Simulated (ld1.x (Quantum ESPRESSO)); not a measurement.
**Pseudopotential generation for tantalum (Ta): ultrasoft, LDA (PZ), fully relativistic.**

ld1.x (Quantum ESPRESSO) 7.5 was run on this input:

```
&input
   title='Ta', zed=73., rel=2, dft='PZ', iswitch=3,
   config='[Xe] 4f14 5d3 5f-2 6s0.5 6p0', rel_dist='average',
   nld=7, rlderiv=2.25, eminld=-8.0, emaxld=5.0, deld=0.04
 /
 &inputp
   pseudotype=3, tm=.true., lloc=-2, rcloc=1.60,
   nlcc=.true., rcore=1.55,
   file_pseudopw='Ta.UPF', file_wfcaegen='ae.wfc', file_wfcncgen='nc.wfc', file_beta='beta', file_chi='chi', file_wfcusgen='us.wfc'
 /
8
5S  1  0   2.00   0.00  1.50  2.00  0.0
6S  2  0   0.50   0.00  1.50  2.00  0.0
5P  2  1   6.00   0.00  1.65  2.05  0.0
6P  3  1   0.00   0.00  1.65  2.05  0.0
5D  3  2   3.00   0.00  1.30  1.75  0.0
5D  3  2   0.00  -0.50  1.30  1.75  0.0
5F  4  3  -2.00   0.40  1.40  1.60  0.0
5F  4  3  -2.00   0.95  1.40  1.60  0.0
 &test
   configts(1)='5s2 5p6 5d3 6s0.5 6p0'
 /
```

Command:

```bash
ld1.x < Ta.in > Ta.out
```

Output (shortened: banner, matrices, multipoles, cross overlaps and the repeated all-electron block are left out):

```
[... start of the log left out ...]
      Wfc-us  5P rcutus= 2.033  Estimated cut-off energy=    20.56 Ry

      Wfc   6P  rcut= 1.665  Using Troullier-Martins method
      Wfc-us  6P rcutus= 2.033  Estimated cut-off energy=    39.16 Ry

      Wfc   6P  rcut= 1.665  Using Troullier-Martins method
      Wfc-us  6P rcutus= 2.033  Estimated cut-off energy=    37.97 Ry

      Wfc   5D  rcut= 1.296  Using Troullier-Martins method
      Wfc-us  5D rcutus= 1.750  Estimated cut-off energy=    36.71 Ry

      Wfc   5D  rcut= 1.296  Using Troullier-Martins method
      Wfc-us  5D rcutus= 1.750  Estimated cut-off energy=    36.58 Ry

      Wfc   5D  rcut= 1.296  Using Troullier-Martins method
      Wfc-us  5D rcutus= 1.750  Estimated cut-off energy=    38.12 Ry

      Wfc   5D  rcut= 1.296  Using Troullier-Martins method
      Wfc-us  5D rcutus= 1.750  Estimated cut-off energy=    37.79 Ry

      Wfc   5F  rcut= 1.397  Using Troullier-Martins method
      Wfc-us  5F rcutus= 1.583  Estimated cut-off energy=    56.30 Ry

      Wfc   5F  rcut= 1.397  Using Troullier-Martins method
      Wfc-us  5F rcutus= 1.583  Estimated cut-off energy=    56.17 Ry

      Wfc   5F  rcut= 1.397  Using Troullier-Martins method
      Wfc-us  5F rcutus= 1.583  Estimated cut-off energy=    56.91 Ry
           3        1274        1273   100.43799368706843

 %%%%%%%%%%%%%%%%%%%%%%%%%%%%%%%%%%%%%%%%%%%%%%%%%%%%%%%%%%%%%%%%%%%%%%%%%%%%%%
     Error in routine compute_chi (1):
     n is too large
 %%%%%%%%%%%%%%%%%%%%%%%%%%%%%%%%%%%%%%%%%%%%%%%%%%%%%%%%%%%%%%%%%%%%%%%%%%%%%%

     stopping ...
```

The run stopped because near the origin the numerical χ = (ε − T − V_loc)φ did not join its small-r series within 0.05 bohr.

The run took about 0.37 s on one core of a shared server CPU.
